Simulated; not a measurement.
Task: All-electron atom: Fm V in [Rn] 5f10. Calculated with a radial shooting solver on a logarithmic mesh with Libxc functionals: scalar-relativistic Kohn-Sham, LDA (Slater exchange, Perdew-Zunger correlation), spin-polarised, spherical densities, finite nucleus; open shells are filled with parallel spins first (spin-orbit coupling, left out, can overturn this in heavy ions); Fermi nuclear charge, rms radius 5.89 fm (estimated from 0.836 A^(1/3) + 0.57 fm). Some entries of the table are withheld. Estimate them.

orbital  occ.  eigenvalue (eV)  <r^2> (bohr^2)
1s down     1        -142505.7       0.0002052
1s up       1        -142505.7       0.0002052
2s up       1        -27578.73        0.003030
2s down     1        -27578.69        0.003030
2p up       3        -22190.75        0.002846
2p down     3        -22190.71        0.002845
3s up       1        -7180.171         0.01945
3s down     1        -7179.569         0.01945
3p up       3        -5712.616         0.02163
3p down     3        -5711.984         0.02162
3d up       5        -4596.825         0.01815
3d down     5        -4596.306         0.01815
4s up       1        -1949.281         0.08820
4s down     1        -1948.840         0.08820
4p up       3        -1471.415          0.1055
4p down     3        -1471.005          0.1055
4d up       5        -1046.702          0.1141
4d down     5        -1046.250          0.1140
4f up       7        -616.9547          0.1078
4f down     7        -616.3284          0.1077
5s up       1        -486.3142          0.3586
5s down     1        -484.5054          0.3578
5p up       3        -332.3941          0.4631
5p down     3        -330.1957          0.4621
5d up       5        -186.4733          0.6213
5d down     5        -184.0261          0.6206
6s up       1        -106.4224           1.658
6s down     1        -104.4387           1.675
6p up       3         -68.5600           2.514
6p down     3         -67.1554           2.558
5f up       7         -52.8484           1.236
5f down     3         -50.5325           1.266
6d up       0              (1)           4.855
6d down     0              (2)           4.987
7s up       0         -34.5081           7.926
7s down     0         -34.1505           8.047
7p up       0              (3)             (4)
7p down     0              (5)             (6)
6f up       0         -15.7545           15.99
6f down     0         -15.6195           16.36

Result: 
(1) 6d up eigenvalue (eV): -35.8958
(2) 6d down eigenvalue (eV): -35.2211
(3) 7p up eigenvalue (eV): -25.1977
(4) 7p up <r^2> (bohr^2): 12.05
(5) 7p down eigenvalue (eV): -24.9583
(6) 7p down <r^2> (bohr^2): 12.24

Timing: the run behind this needed 0.34 s on one thread (processor not recorded).
